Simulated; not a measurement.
Fl, 114 electrons, occupied as [Rn] 5f14 6d10 7s2 7p1 7d1 (a chosen configuration; the ground configuration is not known). Method: Dirac Kohn-Sham, PBE, spin-unpolarised, spherical densities, point nucleus; open shells are shared between the two j in proportion to 2j + 1; computed with a radial shooting solver on a logarithmic mesh with Libxc functionals.

Unscreened Slater integrals over Kohn-Sham orbitals (eV). Large and small components are both included.

| integral | value |
|---|---|
| F0(7d5/2,7d5/2) | 2.5835 |
| F2(7d5/2,7d5/2) | 1.3439 |
| F4(7d5/2,7d5/2) | 0.87357 |
| F0(7d5/2,7d3/2) | 2.6338 |
| F2(7d5/2,7d3/2) | 1.3571 |
| G2(7d5/2,7d3/2) | 1.3553 |
| G4(7d5/2,7d3/2) | 0.87825 |
| F0(7d5/2,7p3/2) | 3.2995 |
| F2(7d5/2,7p3/2) | 0.90411 |
| G1(7d5/2,7p3/2) | 0.63986 |
| G3(7d5/2,7p3/2) | 0.38783 |
| F0(7d5/2,7p1/2) | 3.3518 |
| G3(7d5/2,7p1/2) | 0.13044 |
| F0(7d3/2,7d3/2) | 2.6889 |
| F2(7d3/2,7d3/2) | 1.3764 |
| F0(7d3/2,7p3/2) | 3.4492 |
| F2(7d3/2,7p3/2) | 1.0155 |
| G1(7d3/2,7p3/2) | 0.80540 |
| G3(7d3/2,7p3/2) | 0.48258 |
| F0(7d3/2,7p1/2) | 3.5149 |
| G1(7d3/2,7p1/2) | 0.28152 |
| F0(7p3/2,7p3/2) | 6.9231 |
| F2(7p3/2,7p3/2) | 3.7088 |
| F0(7p3/2,7p1/2) | 7.8675 |
| G2(7p3/2,7p1/2) | 3.4293 |
| F0(7p1/2,7p1/2) | 9.5455 |

The calculation behind this took 0.36 s (wall time) on one thread (processor not recorded).
